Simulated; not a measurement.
Reactions of CH$_{7}$ClSi$_{3}$ (`C[SiH]1[SiH2][SiH]1Cl`).

Gas-phase electronic energies from the program, PBE0-D4/def2-TZVP geometries. CCSD(T)/CBS adds triple-zeta CCSD(T) − MP2 to the extrapolated MP2 energy (def2 sets, frozen cores). This one scheme is used for every species, atoms too. No spin–orbit coupling; open shells (•) take unrestricted orbitals. Spin–orbit coupling would lower the free atoms: a little for C, Cl, Si. One conformer a species, not always the lowest. Close contacts that the SMILES don't draw, and that count in the energies: H···Si 1.61 Å in `[SiH3]C1(Cl)[SiH2][SiH2]1`.

Problem. Order these by ΔE at CCSD(T)/CBS, lowest first. (Best estimate.)
A. `C[Si@@H]1[SiH2][Si@@H]1Cl` → `[CH2]` (triplet) + `Cl[SiH]1[SiH2][SiH2]1`
B. `C[Si@@H]1[SiH2][Si@@H]1Cl` → `[SiH3]C1(Cl)[SiH2][SiH2]1`
C. `C[Si@@H]1[SiH2][Si@@H]1Cl` + H₂ → `Cl[SiH]1[SiH2][SiH2]1` + CH₄
D. `C[Si@@H]1[SiH2][Si@@H]1Cl` + `[CH3][AlH2]` → `C[SiH]1[SiH2][SiH2]1` + `[AlH2][CH2]Cl`
E. `C[Si@@H]1[SiH2][Si@@H]1Cl` + `C=CNC` → `C=CN(C)C` + `Cl[SiH]1[SiH2][SiH2]1`
F. `C[Si@@H]1[SiH2][Si@@H]1Cl` + `C[SiH](O)Cl` → `CO[SiH](C)Cl` + `Cl[SiH]1[SiH2][SiH2]1`
G. `C[Si@@H]1[SiH2][Si@@H]1Cl` → C• + Cl• + 7 H• + 3 Si•
H. `C[Si@@H]1[SiH2][Si@@H]1Cl` → `C[Si]1(Cl)[SiH2][SiH2]1`

Solution. C (-6.4 kcal/mol), H (-2.0 kcal/mol), E (+13.1 kcal/mol), F (+22.7 kcal/mol), D (+38.3 kcal/mol), B (+51.5 kcal/mol), A (+113.8 kcal/mol), G (+917.2 kcal/mol).

Largest T1 diagnostic: 0.015, for `[SiH3]C1(Cl)[SiH2][SiH2]1`.

Wall-clock times of runs on species here (2 to 14 atoms): PBE0-D4/def2-TZVP relaxation (14 runs), 0.15 to 70 s each; PBE0-D4/def2-TZVP vibrational analysis (10 runs), 0.15 s to 3.2 min each. They ran on 2 to 4 threads of various AMD EPYC and Arm Neoverse processors (where recorded). Some hosts were shared, and the program was a development build.
